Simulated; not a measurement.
Ionisation ladder of curium, from Cm66+ to Cm87+. Each ion is in the ground configuration listed by NIST, and IE = E(next ion) - E(this ion). Method: Dirac Kohn-Sham, exchange-only PBE, spin-unpolarised, spherical densities, finite nucleus; open shells fill j = l - 1/2 first; Fermi nuclear charge, rms radius 5.8153 fm; computed with a radial shooting solver on a logarithmic mesh with Libxc functionals.

species  configuration  E (hartree)  IE, Delta-SCF (eV)  -e(HOMO) (eV)   HOMO  IE, NIST (eV)    kind  error (eV)
Cm66+    [Ar] 3d10 4s2  -27420.7847              5137.7         5094.7  4s1/2           5110  theory       +27.7
Cm67+    [Ar] 3d10 4s1  -27231.9780              5224.1         5180.8  4s1/2           5200  theory       +24.1
Cm68+        [Ar] 3d10  -27039.9948              8271.4         8181.6  3d5/2           8270  theory        +1.4
Cm69+         [Ar] 3d9  -26736.0265              8451.9         8361.4  3d5/2           8440  theory       +11.9
Cm70+         [Ar] 3d8  -26425.4232              8633.9         8542.7  3d5/2           8620  theory       +13.9
Cm71+         [Ar] 3d7  -26108.1328              8817.3         8725.4  3d5/2           8820  theory        -2.7
Cm72+         [Ar] 3d6  -25784.1038              9002.0         8909.4  3d5/2           9000  theory        +2.0
Cm73+         [Ar] 3d5  -25453.2854              9188.1         9094.9  3d5/2           9180  theory        +8.1
Cm74+         [Ar] 3d4  -25115.6281              9635.6         9538.1  3d3/2           9630  theory        +5.6
Cm75+         [Ar] 3d3  -24761.5247              9831.7         9733.5  3d3/2           9820  theory       +11.7
Cm76+         [Ar] 3d2  -24400.2153             10029.2         9930.2  3d3/2          10020  theory        +9.2
Cm77+         [Ar] 3d1  -24031.6501             10227.9        10128.3  3d3/2          10220  theory        +7.9
Cm78+             [Ar]  -23655.7812             10773.6        10688.9  3p3/2          10760  theory       +13.6
Cm79+     [Ne] 3s2 3p5  -23259.8587             10943.2        10858.4  3p3/2          10920  theory       +23.2
Cm80+     [Ne] 3s2 3p4  -22857.7027             11113.1        11028.1  3p3/2          11100  theory       +13.1
Cm81+     [Ne] 3s2 3p3  -22449.3030             11283.1        11198.1  3p3/2          11270  theory       +13.1
Cm82+     [Ne] 3s2 3p2  -22034.6569             12791.9        12695.1  3p1/2          12740  theory       +51.9
Cm83+     [Ne] 3s2 3p1  -21564.5641             12985.3        12888.6  3p1/2          12950  theory       +35.3
Cm84+         [Ne] 3s2  -21087.3632             13409.1        13320.9  3s1/2          13350  theory       +59.1
Cm85+         [Ne] 3s1  -20594.5889             13585.8        13497.2  3s1/2          13550  theory       +35.8
Cm86+             [Ne]  -20095.3206               27806          27581  2p3/2          27740  theory       +66.4
Cm87+     [He] 2s2 2p5  -19073.4550               28258          28032  2p3/2          28180  theory       +77.9

Reference values: NIST Atomic Spectra Database (exp. = measured, semi-emp. = semi-empirical, theory = theoretical value adopted there). The ionisation energy per charge of the ion left behind rises most, in proportion, at Cm86+ ([Ne]), from 157.97 to 319.61 eV. Spin polarisation and multiplet splitting are left out, so open shells lie too high by an amount that depends on their filling.

Beside tabulated values, note that spin-unpolarised runs miss the spin-polarisation part of the exchange energy of open shells.

Timing: 23 timed runs behind this took 0.03 to 0.07 s of wall time each (median 0.05 s), on one thread (processor not recorded).
